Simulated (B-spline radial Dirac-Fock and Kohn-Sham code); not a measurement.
# Electron momentum distribution of Am¹⁴⁺: Compton profiles

System: Am¹⁴⁺, [Xe] 4f14 5d10 6s2 6p1.

Model: the impulse approximation on Dirac-Fock densities. Program: an atomic code on a B-spline grid. pz is in atomic units of momentum; subshell profiles are per electron, for a selection of subshells; open shells are spread over both j values by their weights.

```
 pz   J total   J 3d3/2   J 3d5/2   J 4f5/2   J 6p3/2
  0     6.235    0.0233    0.0242    0.0442     0.284
0.2     6.202    0.0233    0.0242    0.0442     0.284
0.3     6.161    0.0233    0.0242    0.0442     0.283
0.4     6.106    0.0233    0.0242    0.0442     0.282
0.5     6.039    0.0233    0.0242    0.0442     0.279
0.6     5.961    0.0233    0.0242    0.0442     0.273
0.8     5.782    0.0233    0.0242    0.0442     0.255
  1     5.587    0.0233    0.0242    0.0442     0.226
1.2     5.391    0.0233    0.0242    0.0442     0.189
1.4     5.203    0.0233    0.0242    0.0442     0.148
1.6     5.025    0.0233    0.0242    0.0442     0.109
1.8     4.857    0.0233    0.0242    0.0442    0.0777
  2     4.691    0.0233    0.0242    0.0442    0.0551
2.5     4.260    0.0233    0.0242    0.0442    0.0327
  3     3.790    0.0233    0.0242    0.0441    0.0314
  4     2.937    0.0233    0.0242    0.0438    0.0196
  5     2.402    0.0233    0.0242    0.0426   0.00671
  7     1.811    0.0231    0.0239    0.0372   0.00369
 10     1.136    0.0220    0.0226    0.0240   0.00119
 15    0.5629    0.0174    0.0175   0.00804  0.000391
 20    0.3244    0.0114    0.0110   0.00232  0.000205
 30    0.1324   0.00355   0.00317  0.000206  2.87e-05
 40   0.06411  0.000980  0.000811  2.39e-05  2.54e-05
 60   0.02119  9.07e-05  6.49e-05    < 1e-6  8.74e-06
100  0.005119  2.49e-06  1.33e-06    < 1e-6    < 1e-6
```

J(0) = 6.235. The 6s1/2 subshell gives the largest part, 13 %.

Mean momentum ⟨p⟩ by subshell (a.u.): 1s1/2 119, 2s1/2 42.1, 2p1/2 54.4, 2p3/2 42.9, 3s1/2 20.7, 3p1/2 24.7, 3p3/2 21.2, 3d3/2 25.5, 3d5/2 24.5, 4s1/2 11.1, 4p1/2 12.5, 4p3/2 11.1, 4d3/2 12.5, 4d5/2 12.1, 4f5/2 13.3, 4f7/2 13.1, 5s1/2 5.73, 5p1/2 6.18, 5p3/2 5.57, 5d3/2 5.83, 5d5/2 5.65, 6s1/2 3.19, 6p1/2 3.36, 6p3/2 3.11.

Values without a named source are computed, but for edge energies of neutral atoms, which are taken from tables.
